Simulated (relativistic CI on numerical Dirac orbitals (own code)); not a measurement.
**Electric-dipole lines of Ac79+**

Method of calculation: Dirac-Coulomb-Breit CI, orbitals from a KLI potential per configuration, model QED, unscaled Slater integrals (own radial code, finite nucleus).

Configuration list (outside the closed core 1s2): 2s2 2p6, 2s2 2p5 3s, 2s2 2p5 3p, 2s2 2p5 3d, 2s 2p6 3s, 2s 2p6 3p, 2s 2p6 3d, 2s2 2p5 4s, 2s2 2p5 4p, 2s2 2p5 4d, 2s2 2p5 4f, 2s2 2p4 3s2, 2s2 2p4 3s 3p, 2s2 2p5 5s, 2s2 2p4 3s 3d, 2s2 2p5 5p, 2s2 2p4 3p2, 2s2 2p5 5d, 2s2 2p5 5f, 2s2 2p5 5g, 2s 2p6 4s, 2s2 2p4 3p 3d, 2s 2p6 4p, 2s 2p6 4d, 2s 2p5 3s2, 2s 2p6 4f, 2s2 2p4 3d2, 2s 2p5 3s 3p, 2s 2p5 3s 3d, 2s 2p5 3p2, 2s 2p6 5s, 2s 2p5 3p 3d, 2s 2p6 5p, 2s 2p6 5d, 2s 2p6 5f, 2s 2p6 5g. Levels of other configurations are missing.

| λ vac (Å) | Lower | Upper | A (s⁻¹) | gf | Branching (%) |
| --- | --- | --- | --- | --- | --- |
| 0.6913 | 2s2 2p6 1S_0 [1] | 2s2 2p5 4d 1P°_1 [53] | 2.21e+15 | 4.75e-01 | 88.6 |
| 0.7405 | 2s2 2p6 1S_0 [1] | 2s2 2p5 3d 3D°_1 [29] | 3.83e+15 | 9.44e-01 | 99.8 |
| 0.9084 | 2s2 2p6 1S_0 [1] | 2s2 2p5 3d 1P°_1 [17] | 6.08e+15 | 2.26e+00 | 100.0 |
| 1.9457 | 2s2 2p5 3d 3F°_4 [14] | 2s2 2p5 5f 3G_5 [82] | 1.97e+14 | 1.23e+00 | 65.0 |
| 2.2250 | 2s2 2p5 3p 3D_2 [5] | 2s2 2p5 4d 3F°_3 [47] | 2.10e+14 | 1.09e+00 | 79.1 |
| 2.6172 | 2s2 2p5 3p 3D_2 [26] | 2s2 2p5 4d 3F°_3 [103] | 2.85e+14 | 2.05e+00 | 99.1 |
| 2.6173 | 2s2 2p5 3p 1P_1 [7] | 2s2 2p5 4d 1D°_2 [51] | 1.81e+14 | 9.32e-01 | 62.9 |
| 2.6188 | 2s2 2p5 3p 3D_3 [6] | 2s2 2p5 4d 3F°_4 [50] | 2.86e+14 | 2.64e+00 | 99.2 |
| 2.6239 | 2s2 2p5 3p 3P_2 [8] | 2s2 2p5 4d 3D°_3 [52] | 2.28e+14 | 1.65e+00 | 79.5 |
| 2.7094 | 2s2 2p5 3d 3P°_0 [10] | 2s2 2p5 4f 3D_1 [55] | 2.91e+14 | 9.59e-01 | 46.1 |
| 2.7126 | 2s2 2p5 3d 3F°_2 [28] | 2s2 2p5 4f 3G_3 [106] | 5.62e+14 | 4.34e+00 | 93.1 |
| 2.7151 | 2s2 2p5 3d 3P°_1 [12] | 2s2 2p5 4f 3F_2 [56] | 3.48e+14 | 1.92e+00 | 56.1 |
| 2.7159 | 2s2 2p5 3d 3F°_3 [11] | 2s2 2p5 4f 3G_4 [54] | 5.61e+14 | 5.59e+00 | 93.1 |
| 2.7205 | 2s2 2p5 3d 3D°_2 [13] | 2s2 2p5 4f 3F_3 [57] | 4.47e+14 | 3.47e+00 | 73.9 |
| 2.7211 | 2s2 2p5 3d 3D°_2 [13] | 2s2 2p5 4f 3F_2 [56] | 2.05e+14 | 1.14e+00 | 33.1 |
| 2.7224 | 2s 2p6 3d 3D_2 [39] | 2s 2p6 4f 3F°_3 [118] | 4.00e+14 | 3.11e+00 | 53.8 |
| 2.7281 | 2s2 2p5 3d 3D°_1 [29] | 2s2 2p5 4f 3F_2 [107] | 5.03e+14 | 2.81e+00 | 81.5 |
| 2.8143 | 2s2 2p5 3d 3F°_4 [14] | 2s2 2p5 4f 3G_5 [58] | 5.76e+14 | 7.53e+00 | 99.6 |
| 2.8160 | 2s2 2p5 3d 3P°_2 [30] | 2s2 2p5 4f 3D_3 [109] | 5.48e+14 | 4.56e+00 | 94.4 |
| 2.8164 | 2s 2p6 3d 3D_3 [40] | 2s 2p6 4f 3F°_4 [120] | 5.68e+14 | 6.08e+00 | 79.0 |
| 2.8182 | 2s2 2p5 3d 1D°_2 [15] | 2s2 2p5 4f 1F_3 [60] | 4.77e+14 | 3.98e+00 | 80.7 |
| 2.8184 | 2s2 2p5 3d 3F°_3 [31] | 2s2 2p5 4f 3G_4 [108] | 5.75e+14 | 6.16e+00 | 99.6 |
| 2.8257 | 2s2 2p5 3d 3D°_3 [16] | 2s2 2p5 4f 3F_4 [61] | 5.11e+14 | 5.51e+00 | 88.6 |
| 2.8272 | 2s 2p6 3d 1D_2 [41] | 2s 2p6 4f 1F°_3 [121] | 5.31e+14 | 4.45e+00 | 74.1 |
| 2.8493 | 2s2 2p5 3d 1P°_1 [17] | 2s2 2p5 4f 1D_2 [59] | 4.69e+14 | 2.86e+00 | 76.0 |
| 3.1126 | 2s2 2p5 3p 3D_3 [6] | 2s 2p6 3p 3P°_2 [32] | 1.14e+14 | 8.28e-01 | 71.8 |
| 3.1185 | 2s2 2p5 3s 3P°_2 [2] | 2s 2p6 3s 3S_1 [22] | 1.16e+14 | 5.09e-01 | 83.1 |
| 5.8622 | 2s2 2p5 4d 3F°_3 [47] | 2s2 2p5 5f 3G_4 [78] | 9.96e+13 | 4.62e+00 | 31.4 |
| 6.0510 | 2s2 2p5 4d 3F°_4 [50] | 2s2 2p5 5f 3G_5 [82] | 1.06e+14 | 6.37e+00 | 34.8 |
| 6.0571 | 2s2 2p5 4d 1D°_2 [51] | 2s2 2p5 5f 1F_3 [84] | 8.64e+13 | 3.33e+00 | 28.2 |
| 6.0685 | 2s2 2p5 4d 3D°_3 [52] | 2s2 2p5 5f 3F_4 [85] | 9.42e+13 | 4.68e+00 | 31.0 |
| 6.1698 | 2s2 2p5 4f 3G_4 [54] | 2s2 2p5 5g 3H°_5 [86] | 1.72e+14 | 1.08e+01 | 94.9 |
| 6.1721 | 2s2 2p5 4f 3D_1 [55] | 2s2 2p5 5g 3F°_2 [87] | 1.37e+14 | 3.90e+00 | 75.6 |
| 6.1723 | 2s2 2p5 4f 3G_3 [106] | 2s2 2p5 5g 3H°_4 [136] | 1.71e+14 | 8.81e+00 | 94.6 |
| 6.1752 | 2s2 2p5 4f 3F_2 [107] | 2s2 2p5 5g 3G°_3 [137] | 1.64e+14 | 6.55e+00 | 90.1 |
| 6.1776 | 2s2 2p5 4f 3F_2 [56] | 2s2 2p5 5g 3G°_3 [88] | 1.39e+14 | 5.57e+00 | 76.9 |
| 6.1796 | 2s2 2p5 4f 3F_3 [57] | 2s2 2p5 5g 3G°_4 [89] | 1.53e+14 | 7.87e+00 | 84.5 |
| 6.2548 | 2s2 2p5 4f 3G_5 [58] | 2s2 2p5 5g 3H°_6 [90] | 1.74e+14 | 1.33e+01 | 98.2 |
| 6.2592 | 2s2 2p5 4f 3G_4 [108] | 2s2 2p5 5g 3H°_5 [138] | 1.74e+14 | 1.13e+01 | 98.0 |
| 6.2594 | 2s2 2p5 4f 3D_3 [109] | 2s2 2p5 5g 3F°_4 [139] | 1.70e+14 | 8.98e+00 | 95.2 |
| 6.2641 | 2s2 2p5 4f 1D_2 [59] | 2s2 2p5 5g 1F°_3 [91] | 1.55e+14 | 6.40e+00 | 87.6 |
| 6.2642 | 2s2 2p5 4f 1F_3 [60] | 2s2 2p5 5g 1G°_4 [92] | 1.55e+14 | 8.21e+00 | 87.4 |
| 6.2658 | 2s2 2p5 4f 3F_4 [61] | 2s2 2p5 5g 3G°_5 [93] | 1.62e+14 | 1.05e+01 | 91.5 |
| 10.911 | 2s2 2p5 3p 3D_2 [5] | 2s2 2p5 3d 3F°_3 [11] | 7.37e+12 | 9.21e-01 | 99.9 |
| 10.993 | 2s2 2p5 3s 3P°_2 [2] | 2s2 2p5 3p 3D_3 [6] | 1.02e+13 | 1.30e+00 | 100.0 |

Terms are leading LS components. Brackets give the number of a level in order of energy, since labels repeat. The list gives strong lines, with weight on those to low levels, without lines whose two gauges differ by over a factor of 2.5, among the lowest 139 of 838 levels, so that lines to higher ones, which can be the strongest, are missing. Levels whose partners in the same complex of configurations lie outside the list can be far off, and so can their lines. Rates are taken at the computed energies, electric ones in the length gauge.

At this charge energies of transitions that change n are usually good to better than 1 %, and those within a shell (Δn = 0) to a few per cent.

Question: From the table, what is the radiative lifetime of 2s2 2p5 5f 3G_5?

Answer: The listed rates from this level add up to about 3.03e+14 s⁻¹, 100 % of its decay; with all channels τ = 3.30e-15 s.

LS names give the leading component of a level, which can be under half, so a name can repeat, a term be missing and a line seem to break the LS rules.

Time and hardware: the run behind this needed 1.8 s on one thread (processor not recorded).
